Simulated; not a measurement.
The gradient vanishes at this geometry of SbH2Cl.

```xyz
4

Sb     0.1427     0.2471    -0.6554
H      1.4721     0.1119     0.4457
H     -0.6391     1.3308     0.4457
Cl    -0.9757    -1.6899     0.1630
```
Charge 0, spin multiplicity 1.

Task: A frequency calculation with PBE/def2-TZVP with def2 ECPs, restricted as run follows. What does it show?

Result: Minimum. Harmonic wavenumbers (cm⁻¹): 345, 586, 605, 805, 1861, 1870.
